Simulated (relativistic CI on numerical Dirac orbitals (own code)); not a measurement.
## Sensitivity of the levels of Db to α and to the nuclear radius

Computed by Dirac-Coulomb-Breit CI, KLI orbitals optimised for each configuration, valence Slater integrals scaled by 0.85, P86 correlation energy added to each configuration, derivatives by finite differences, QED left out (own radial code, finite nucleus).

Configuration list (outside the closed core [Rn] 5f14): 6d³7s², 6d²7s²7p, 6d³7s7p, 6d⁴7s, 6d⁵, 6d²7s²8s, 6d³7s7d. Double excitations out of closed p, d and f shells are left out; levels of such configurations are missing from the list, as are those of other unlisted configurations, and high levels can miss mixing partners.

With x = (α/α₀)² − 1 an excitation energy changes as ω = ω₀ + qx; K = 2q/ω₀ is the relative enhancement. Terms are leading LS components, so labels can repeat. The field-shift factor is F = δν/δ⟨r²⟩ for the transition from the lowest level.

Lowest level 6d³7s² ⁴F3/2.

| Level | ω₀ (cm⁻¹) | q (cm⁻¹) | F (GHz/fm²) |
| --- | --- | --- | --- |
| 6d²7s²7p ⁴G°5/2 | 2593.8 | -45900 | 98.5 |
| 6d³7s² ⁴F5/2 | 2939.5 | -37.63 | 15.8 |
| 6d³7s² ⁴F7/2 | 5580.5 | 231.7 | 23.2 |
| 6d³7s² ⁴P3/2 | 5749.4 | 2330 | 0.214 |
| 6d³7s² ⁴P1/2 | 5820.3 | 4790 | -10.8 |
| 6d³7s² ⁴F9/2 | 7398.5 | 153.1 | 24 |
| 6d²7s²7p ⁴F°3/2 | 8096.0 | -28580 | 27.8 |
| 6d²7s²7p ²D°5/2 | 9702.5 | -38370 | 87.3 |
| 6d²7s²7p ⁴G°7/2 | 9777.4 | -40130 | 104 |
| 6d²7s²7p ²S°1/2 | 9799.9 | -34950 | 68.5 |
| 6d³7s² ⁴P5/2 | 9941.3 | 4667 | 11.3 |
| 6d²7s²7p ⁴D°1/2 | 10061.7 | -29130 | 33.9 |
| 6d²7s²7p ⁴D°3/2 | 10150.1 | -32440 | 52.5 |

For a near-neutral ion this model can misplace configurations by up to about 10,000 cm⁻¹ (more where the count of f electrons changes) and terms by 10 to 25 % of their spread. Rates follow the energies as ν³ (E1, M1) or ν⁵ (E2), so they and the lifetimes can be off by large factors. The fine structure of a lone outer electron comes out too small, for d and f at times inverted, and misplaced configurations move strength between like terms.

Problem. Which transition from the lowest level has the largest |K|?

Solution. 6d²7s²7p ⁴G°5/2 at 2593.8 cm⁻¹, K = -35.4.
